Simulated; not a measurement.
Worked example: C4H9F + Sn(CH3)(NH2) → C4H11N + Sn(CH3)F

Species: C4H9F (1-fluorobutane) `CCCCF`, singlet; Sn(CH3)(NH2), singlet; C4H11N `CCCCN`, singlet; Sn(CH3)F, singlet. The partners trade F for NH2: C–F and Sn–NH2 bonds give way to C–NH2 and Sn–F.

Shapes, held fixed at every level: PBE0-D4/def2-TZVP. Flexible molecules stand in one conformer, not always the lowest. Programs: an electronic-structure code. Electronic energies: no zero-point or thermal term.

At CCSD(T)/def2-TZVPP; 1 Eh = 2625.50 kJ/mol:

```
     species  energy (Eh)
       C4H9F  -257.289038
Sn(CH3)(NH2)  -309.379432
      C4H11N  -213.422660
    Sn(CH3)F  -353.267349
```

Problem. Work out ΔE of the reaction at this level.

Solution. 
1. Products less reactants: (-213.422660) + (-353.267349) − [(-257.289038) + (-309.379432)] = -0.021539 Eh = -56.6 kJ/mol.

Other levels give -62.5 (wB97M-V/def2-TZVPP) to -57.9 kJ/mol (CCSD/def2-TZVPP). No measured value is set beside it here. For atoms past krypton def2 sets carry core potentials with scalar relativity. Correlated rows may include outer-core shells of Sn, which these sets cover unevenly.

Timing: 18 timed runs behind this (inputs of 6 to 16 atoms) needed 1.4 s to 4.7 min of wall time each (median 6.3 s), on 2 to 4 threads of Arm Neoverse V1 or Intel Xeon 6975P-C (where recorded). Some hosts were shared, so the times are rough. The program was a development build.
